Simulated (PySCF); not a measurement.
**Inner-shell spinors of the heavy atoms in SMILES O=c1cc1I, C3HIO**

Geometry:
```tsv
atom	x (Å)	y (Å)	z (Å)
O1	-1.116	-1.651	0.943
C2	-0.488	-0.719	0.547
C3	0.252	0.495	0.768
C4	0.113	0.067	-0.498
I5	0.594	0.515	-2.454
H6	0.669	1.262	1.424
```

[PySCF 2.14.0: core levels; PBE0/pcJ-1 (dyall-v2z on I), isolated molecule, Gaussian nuclear model, structure from PBE0-D3(BJ)/def2-SVP]

Spinor energies are not binding energies: they lack relaxation and carry the functional's self-interaction error, while the splittings of deep shells compare well with spectra.

**Question.** List the spinor energies −ε of I5 between 25 eV and 9 keV with their spin–orbit splittings (two-component X2C with spin–orbit coupling (screened-nuclear two-electron part)).

**Answer.** 
```json
{"shell": "2s", "−ε (eV)": "5127.0", "splitting (eV)": ""}
{"shell": "2p1/2", "−ε (eV)": "4806.9", "splitting (eV)": "298.19"}
{"shell": "2p3/2", "−ε (eV)": "4508.7", "splitting (eV)": ""}
{"shell": "3s", "−ε (eV)": "1046.0", "splitting (eV)": ""}
{"shell": "3p1/2", "−ε (eV)": "913.5", "splitting (eV)": "56.70"}
{"shell": "3p3/2", "−ε (eV)": "856.8", "splitting (eV)": ""}
{"shell": "3d3/2", "−ε (eV)": "624.1", "splitting (eV)": "11.76"}
{"shell": "3d5/2", "−ε (eV)": "612.3", "splitting (eV)": ""}
{"shell": "4s", "−ε (eV)": "188.49", "splitting (eV)": ""}
{"shell": "4p1/2", "−ε (eV)": "141.67", "splitting (eV)": "11.09"}
{"shell": "4p3/2", "−ε (eV)": "130.58", "splitting (eV)": ""}
{"shell": "4d3/2", "−ε (eV)": "54.89", "splitting (eV)": "1.77"}
{"shell": "4d5/2", "−ε (eV)": "53.12", "splitting (eV)": ""}
```

**Question.** What binding energies does ΔSCF with one localised hole give?

**Answer.** 
```json
{"atom": "I5", "line": "3d5/2", "binding energy (eV)": "624.58", "−ε less binding energy (eV)": "-12.25", "partner line (eV)": "3d3/2 636.35"}
```

−ε falls short of the binding energy where the functional's self-interaction lifts the orbital by more than relaxation lowers the ion. The partner line adds the orbital splitting. Absolute values are off by a few eV, shifts between compounds are better.

The PySCF run behind this (6 atoms in its input) took 40 s of wall time on one thread of AMD EPYC 9R45, with a peak memory of 1.1 GiB. The host was shared, so the time is rough.
